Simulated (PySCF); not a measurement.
In(H)2(OH)(PH3) (H₆InOP), SMILES P.[OH][InH2] (of its parts, which are bonded in the computed structure), neutral, multiplicity 1. Atoms are numbered in the order given.

```xyz
9

In     0.2099     0.6362     0.3838
H      0.1137     0.3636     2.0885
H      1.4043     1.4360    -0.5621
O     -1.5457     0.4119    -0.6406
H     -2.2921     0.2694    -0.0487
P      0.1972    -1.9394    -0.7798
H     -0.1427    -1.7452    -2.1402
H     -0.9830    -2.6124    -0.3772
H      1.0232    -3.0909    -0.9426
```
Charge 0, spin multiplicity 1.

Geometry: PBE0-D3(BJ)/def2-SVP. The def2 effective core potentials stand for the cores of In; spin–orbit coupling is left out.

Calculation: PySCF 2.14.0 with PBE0-D3(BJ)/def2-SVP.

Frequencies are harmonic and unscaled.

```tsv
mode	ν (cm⁻¹)	IR (km/mol)	Raman (Å⁴/amu)	depolarisation	moving atoms (share of kinetic energy)
1	98	19.6	1.9	0.69	O 66 %, P 18 %, H 12 %
2	142	9.9	0.4	0.54	P 61 %, In 22 %, H 16 %
3	167	2.3	0.1	0.29	H 89 %
4	228	11.5	6.6	0.75	H 98 %
5	313	38.2	1.5	0.70	H 89 %
6	365	4.4	6.1	0.72	H 88 %, P 9 %
7	381	23.5	10.0	0.75	H 94 %
8	391	51.5	12.9	0.74	H 92 %
9	540	180.5	12.5	0.19	H 58 %, O 33 %, In 9 %
10	557	184.8	6.2	0.65	H 66 %, O 28 %
11	594	44.9	20.8	0.65	H 74 %, O 25 %
12	772	83.1	2.3	0.75	H 92 %
13	986	69.0	12.2	0.65	H 92 %
14	1099	15.6	30.5	0.74	H 98 %
15	1117	9.5	38.7	0.75	H 98 %
16	1791	189.7	186.0	0.21	H 99 %
17	1822	172.8	173.6	0.22	H 99 %
18	2422	91.3	449.0	0.24	H 97 %
19	2489	13.1	151.2	0.31	H 97 %
20	2509	10.7	118.1	0.68	H 97 %
21	3896	29.7	118.1	0.24	H 94 %
```
